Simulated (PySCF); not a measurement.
Someone meant to run SVWN5/def2-SVP (PySCF) on BiF2, charge +1, singlet, geometry from GFN2-xTB (such geometries of metal compounds can be far from the true shape) (core potentials on Bi).

Here is a job for PySCF.
```python
from pyscf import gto, scf, dft

mol = gto.M(
    atom='''
Bi    0.214011    0.095505    0.087378
F    -1.103766    0.603394   -1.257362
F    -0.869888   -1.484165    0.451543
''',
    basis='def2-sp',
    ecp={'Bi': 'def2-sp'},
    charge=1,
    spin=0,
    verbose=4,
)

mf = dft.RKS(mol)
mf.xc = 'lda,vwn'
mf.kernel()
```

Output, abridged:

```
Traceback (most recent call last):
  File "site-packages/pyscf/gto/basis/__init__.py", line 695, in load
  File "site-packages/basis_set_exchange/api.py", line 213, in get_basis
  File "site-packages/basis_set_exchange/api.py", line 84, in _get_basis_metadata
KeyError: 'Basis set def2-sp does not exist'

During handling of the above exception, another exception occurred:

Traceback (most recent call last):
  File "input.py", line 3, in <module>
  File "site-packages/pyscf/gto/mole.py", line 119, in M
  File "site-packages/pyscf/gto/mole.py", line 2563, in build
  File "site-packages/pyscf/gto/mole.py", line 458, in format_basis
  File "site-packages/pyscf/gto/mole.py", line 493, in converter
  File "site-packages/pyscf/gto/mole.py", line 486, in load
  File "site-packages/pyscf/gto/basis/__init__.py", line 698, in load
pyscf.lib.exceptions.BasisNotFoundError: def2-sp
```

Diagnose this run.

The basis name is misspelt as def2-sp. The program stops before any SCF cycle: `pyscf.lib.exceptions.BasisNotFoundError: def2-sp`. Mend: type def2-SVP.
```diff
 ''',
-    basis='def2-sp',
-    ecp={'Bi': 'def2-sp'},
+    basis='def2-svp',
+    ecp={'Bi': 'def2-svp'},
     charge=1,
```
The mended run converges to -412.33613 Eh.
